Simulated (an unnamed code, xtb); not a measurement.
PBE against PBE0 for GeCl3(OH), multiplicity 1. Each level is taken at its own relaxed geometries (xtb for GFN2-xTB; the unnamed code for the rest; where no basis is named, def2-TZVP; DFT functionals carry a dispersion term only where D3 is named).

The structure compared is the lowest at PBE0 among those that both levels reach and that pass the checks made (modes over 15 cm⁻¹, clear bonding, no singlet with degenerate open orbitals and, where defined, T1 under 0.022 for singlets or 0.03 for open shells and <S²> within 0.1 of the pure value). Its geometry at PBE:

```xyz
6

Ge     0.1069     0.2192     0.2195
Cl     0.0351     0.2350     2.3492
Cl     2.1422     0.3023    -0.4672
Cl    -0.9347     1.9202    -0.5820
O     -0.6710    -1.2953    -0.2743
H     -0.6784    -1.3813    -1.2452
```
Charge 0, spin multiplicity 1.

| quantity | GFN2-xTB | PBE | PBE0 |
|---|---|---|---|
| Cs saddle (mode on H atoms) above the Cs minimum (kcal/mol) | - | 0.2 | (withheld) |
| mean Cl–Ge bond (Å) | 2.111 | 2.143 | (withheld) |
| mean O–Ge bond (Å) | 1.745 | 1.773 | (withheld) |
| mean O–H bond (Å) | 0.956 | 0.975 | (withheld) |
| highest mode (cm⁻¹) | 3620 | 3701 | (withheld) |
| harmonic zero-point energy (kcal/mol) | 9.89 | 10.79 | (withheld) |

**Question.** Estimate the withheld PBE0 values from the levels shown.

**Answer.** 
- Cs saddle (mode on H atoms) above the Cs minimum (kcal/mol), PBE0: 0.2
- mean Cl–Ge bond (Å), PBE0: 2.120
- mean O–Ge bond (Å), PBE0: 1.747
- mean O–H bond (Å), PBE0: 0.962
- highest mode (cm⁻¹), PBE0: 3872
- harmonic zero-point energy (kcal/mol), PBE0: 11.28

PBE − PBE0: Cs saddle (mode on H atoms) above the Cs minimum (kcal/mol) 0.0; mean Cl–Ge bond (Å) +0.024; mean O–Ge bond (Å) +0.026; mean O–H bond (Å) +0.012; highest mode (cm⁻¹) -171; harmonic zero-point energy (kcal/mol) -0.50.

A dash: that level gave no like point that passes the checks.

Energy differences are electronic, without zero-point terms. The ab initio and DFT runs are restricted. Only some starts were tried; other isomers or loose complexes may lie lower. Modes are matched by rank, not by symmetry. 

PBE0 is itself an approximate functional, so these are differences between two approximations. Differences are taken before rounding.
Bonds are judged by distance (1.2 times the sum of covalent radii, 1.32 for bridging hydrogen, 1.5 where pieces are held stiffly; atoms across a flat four-ring of two O, N, S or halogen bridges, and doubly bridged s-block atoms, are not joined).
